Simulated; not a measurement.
`C[NH][GeH]([Cl])[Cl]`. The species carries charge 0 and has multiplicity 1.

```xyz
10

C    -0.716    0.998    0.802
N     0.036   -0.243    0.716
Ge    0.398   -0.939   -0.912
Cl    1.426    0.455   -2.203
Cl    1.710   -2.592   -0.581
H    -0.150    1.885    0.493
H    -1.063    1.147    1.827
H    -1.606    0.934    0.170
H     0.830   -0.267    1.340
H    -0.865   -1.376   -1.651
```

Question: What are the harmonic wavenumbers in cm⁻¹ at PBE0-D4/def2-TZVP (finite differences of forces, unscaled)? (Best estimate.)

Answer: the program gave: 59, 106, 146, 148, 229, 281, 408, 440, 540, 669, 716, 748, 1098, 1124, 1141, 1393, 1457, 1486, 1511, 2203, 3018, 3087, 3115, 3594.

Question: Is this a minimum?

Answer: Yes, all 24 modes are real.

Question: Give the ideal-gas thermochemistry at 298.15 K and 1 bar (rigid rotor, harmonic oscillator; point group C1, symmetry number 1).

Answer: Zero-point energy 171.8 kJ/mol; H(298) − E = 194.8 kJ/mol; entropy 377.3 J/(mol·K), of which translation 173.2, rotation 119.9, vibration 84.1; G(298) − E = 82.3 kJ/mol. Modes under 100 cm⁻¹ are hindered rotations or soft bends, so the harmonic entropy is rough.

Wall-clock times of runs on this molecule (10 atoms): PBE0-D4/def2-TZVP relaxation, 72 s; PBE0-D4/def2-TZVP vibrational analysis, 6 min. They ran on 4 threads of Arm Neoverse N1. The hosts were shared, and the program was a development build.
